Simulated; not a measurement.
Values are calculated unless marked as measured or tabulated.
Cs, configuration [Xe] 6s1. Level of theory: scalar-relativistic Kohn-Sham, SCAN, spin-unpolarised, spherical densities, finite nucleus; meta-GGA in the generalised Kohn-Sham scheme; Fermi nuclear charge, rms radius 4.8041 fm (a radial shooting solver on a logarithmic mesh with Libxc functionals).

Unscreened Slater integrals over Kohn-Sham orbitals (cm^-1).

integral,value
"F0(6s,6s)",33412
"F0(6s,5p)",42223
"G1(6s,5p)",2408.6
"F0(6s,5s)",42706
"G0(6s,5s)",1211.7
"F0(6s,4d)",44028
"G2(6s,4d)",756.36
"F0(5p,5p)",95195
"F2(5p,5p)",50979
"F0(5p,5s)",102750
"G1(5p,5s)",68065
"F0(5p,4d)",119870
"F2(5p,4d)",32784
"G1(5p,4d)",9610.6
"G3(5p,4d)",9105.2
"F0(5s,5s)",112910
"F0(5s,4d)",138540
"G2(5s,4d)",15791
"F0(4d,4d)",236380
"F2(4d,4d)",120130
"F4(4d,4d)",80044

Cost: the calculation behind this needed 0.24 s of wall time on one thread (processor not recorded).
